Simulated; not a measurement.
Mt V, configuration [Rn] 5f14 6d5 (the NIST ground configuration). Calculated with a radial shooting solver on a logarithmic mesh with Libxc functionals: non-relativistic Kohn-Sham, PBE, spin-polarised, spherical densities, point nucleus; open shells are filled with parallel spins first (spin-orbit coupling, left out, can overturn this in heavy ions); relativity is left out, which matters for an element this heavy.

X-ray form factor f0, the Fourier transform of the density (f0(0) = 105):

| sin(theta)/lambda (1/angstrom) | f0 (electrons) |
|---|---|
| 0.05 | 104.085 |
| 0.1 | 101.486 |
| 0.15 | 97.593 |
| 0.2 | 92.904 |
| 0.25 | 87.890 |
| 0.3 | 82.907 |
| 0.4 | 73.794 |
| 0.5 | 66.120 |
| 0.6 | 59.668 |
| 0.8 | 49.368 |
| 1 | 41.761 |
| 1.25 | 35.111 |
| 1.5 | 30.244 |
| 2 | 22.347 |

The run behind this needed 0.32 s of wall time on one thread of Arm Neoverse V2. The host was shared with other jobs, which can slow a run.
